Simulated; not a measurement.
Species: N3+. Configuration: [He] 2s2. Calculated with a radial shooting solver on a logarithmic mesh with Libxc functionals: non-relativistic Kohn-Sham, r2SCAN, spin-polarised, spherical densities, point nucleus; meta-GGA in the generalised Kohn-Sham scheme.

Unscreened Slater integrals over Kohn-Sham orbitals (hartree). They are taken over the spin-up orbitals. Empty in this configuration: 2p.

integral,value
"F0(2s,2s)",0.81489
"F0(2s,1s)",1.1386
"G0(2s,1s)",0.094562
"F0(2s,2p)",0.83670
"G1(2s,2p)",0.51002
"F0(1s,1s)",4.1270
"F0(1s,2p)",1.2000
"G1(1s,2p)",0.15622
"F0(2p,2p)",0.86971
"F2(2p,2p)",0.41139

Run time: the run behind this needed 0.06 s on one thread (processor not recorded).
